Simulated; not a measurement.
Molecule: I2 (charge 0, triplet, an excited state; the ground state is a singlet). SMILES of the parent species: II
Structure (B3LYP-D3(BJ)/def2-TZVP minimum search):
```xyz
2

I      0.0000     0.0000    -1.5349
I      0.0000     0.0000     1.5349
```
Charge 0, spin multiplicity 3.

Wanted: atomisation energy (electronic, to ground-state atoms), in eV. Cores are frozen in MP2, double hybrids, RPA and coupled cluster. Open shells: UHF or UKS. Spin-orbit coupling is left out. Frozen are the shells of the preceding noble gas and the d and f shells that filled before the atom's block. Past Kr the def2 sets carry scalar-relativistic core potentials. 

In the largest basis the Hartree-Fock reference is not the lowest determinant (it is unstable), and the CCSD(T)/def2-QZVPP value is built on that reference. 

```
level                               program  atomisation energy (eV)
---------------------------  --------------  -----------------------
PBE-D4/def2-TZVPD           unnamed + dftd4               (withheld)
BLYP-D4/def2-TZVPD          unnamed + dftd4                     1.03
BLYP/def2-TZVPD                     unnamed                     0.91
revPBE-D3(BJ)/def2-TZVPD    unnamed + dftd3                     0.99
revPBE/def2-TZVPD                   unnamed               (withheld)
r2SCAN/def2-TZVPD                   unnamed                     0.86
PBE0-D3(BJ)/def2-TZVPD      unnamed + dftd3                     0.73
PBE0/def2-TZVP                      unnamed                     0.68
BHLYP-D3(BJ)/def2-TZVPD     unnamed + dftd3                     0.34
HSE06-D3(BJ)/def2-TZVPD     unnamed + dftd3                     0.75
HSE06-D4/def2-TZVPD         unnamed + dftd4                     0.75
HSE06/def2-TZVPD                    unnamed               (withheld)
CAM-B3LYP-D4/def2-TZVPD     unnamed + dftd4                     0.39
B2GP-PLYP-D3(BJ)/def2-TZVPD  unnamed + dftd3               (withheld)
B2GP-PLYP/def2-TZVPD                unnamed                     0.26
B2PLYP-D4/def2-TZVPD        unnamed + dftd4                     0.48
CCSD/def2-TZVPPD                    unnamed                     0.13
CCSD(T)/def2-TZVPP                  unnamed                     0.30
CCSD(T)/def2-TZVPPD                 unnamed                     0.33
CCSD(T)/def2-QZVPP                  unnamed               (withheld)
```

Problem. Complete the blanks.

Solution. 
- PBE-D4/def2-TZVPD, atomisation energy (eV): 1.12
- revPBE/def2-TZVPD, atomisation energy (eV): 0.89
- HSE06/def2-TZVPD, atomisation energy (eV): 0.71
- B2GP-PLYP-D3(BJ)/def2-TZVPD, atomisation energy (eV): 0.37
- CCSD(T)/def2-QZVPP, atomisation energy (eV): 0.38
